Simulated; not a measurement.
`[NH2][Zn][CH2]C=O` + H₂ → `[CH3][Zn][NH2]` + `C=O`  (hydrogenolysis of a C–C bond)

Calculated with an electronic-structure code (gas phase, PBE0-D4/def2-TZVP geometries, no zero-point term in ΔE). CCSD(T)/CBS is the MP2 limit (def2-TZVPP, def2-QZVPP) plus CCSD(T) − MP2 in def2-TZVPP, frozen cores. This one scheme is used for every species. Functionals use def2-TZVPP. B3LYP here is the variant with VWN-RPA as its local correlation; programs differ in this. Scalar relativity is left out up to krypton. Each species was taken in one conformer, which may not be the lowest.

`[NH2][Zn][CH2]C=O`:

Cartesian coordinates in Å:
```
N -1.007 -1.210 -2.117
Zn -0.341 -0.164 -0.793
C 0.278 1.096 0.565
C 0.733 0.333 1.738
O 0.045 0.017 2.678
H -0.383 -1.546 -2.836
H -1.641 -1.956 -1.870
H 1.089 1.679 0.120
H -0.575 1.732 0.810
H 1.802 0.019 1.705
```

H₂:

Z-matrix (Å, degrees):
```
H
H 1 0.746
```

`[CH3][Zn][NH2]`:

Cartesian coordinates in Å:
```
C -0.595 -1.109 -1.032
Zn 0.109 0.224 0.168
N 0.762 1.569 1.209
H -1.657 -0.933 -1.224
H -0.489 -2.112 -0.613
H -0.073 -1.083 -1.991
H 1.731 1.545 1.494
H 0.212 1.900 1.988
```

`C=O`:

```xyz
4

C     0.001    0.001   -0.005
O    -0.239   -0.148    1.157
H    -0.209   -0.789   -0.754
H     0.447    0.936   -0.398
```

```tsv
level	ΔE (kcal/mol)	difference from CCSD(T)/CBS
PBE-D4	-0.3	2.5
r2SCAN-D4	-0.2	2.6
B3LYP-D4	-2.0	0.8
ωB97X-V	-2.5	0.3
B2PLYP	-3.1	-0.3
PBE	-1.5	1.3
PBE0	-2.2	0.6
B3LYP	-3.8	-1.0
MP2/def2-TZVPP	-1.7	1.1
SCS-MP2/def2-TZVPP	-3.3	-0.5
CCSD/def2-TZVPP	-4.2	-1.4
CCSD(T)/def2-TZVPP	-3.0	-0.2
HF/def2-QZVPP	-6.3	-3.5
SCS-MP2/def2-QZVPP	-3.2	-0.4
HF/CBS(def2)	-6.3	-3.5
MP2/CBS(def2)	-1.5	1.3
CCSD(T)/CBS	-2.8	0
```

Largest T1 diagnostic among the species: 0.016.

In def2-TZVPP, CCSD(T) changes the Hartree–Fock value by +3.3 kcal/mol (the triples alone add +1.2 kcal/mol) and MP2 by +4.6 kcal/mol. From PBE to PBE0 (25 % exact exchange), in def2-TZVPP and without D4, ΔE moves by −0.8 kcal/mol. The D4 term adds +1.8 kcal/mol with B3LYP and +1.0 kcal/mol with PBE0; it sums over pairs of atoms, weighted by their polarisabilities, and B3LYP, whose exchange is more repulsive, gets the larger term.

Wall times of runs on species here (2 to 10 atoms): CCSD(T)/def2-TZVPP single point (2 runs), 0.1 to 1 s each on 2 threads; PBE0-D4/def2-TZVPP single point (4 runs), 0.05 to 2.8 s each on 2 to 4 threads; B3LYP-D4/def2-TZVPP single point (4 runs), 0.1 to 4.3 s each on 2 to 4 threads; wB97X-V/def2-TZVPP single point (4 runs), 0.15 to 6.5 s each on 2 to 4 threads; CCSD(T)/def2-QZVPP single point (2 runs), 0.15 to 7 s each on 2 threads; PBE0-D4/def2-TZVP relaxation (4 runs), 0.15 to 46 s each on 2 to 4 threads. They ran on AMD EPYC 7B13 or Arm Neoverse V2 (where recorded). Some hosts were shared, and the program was a development build.
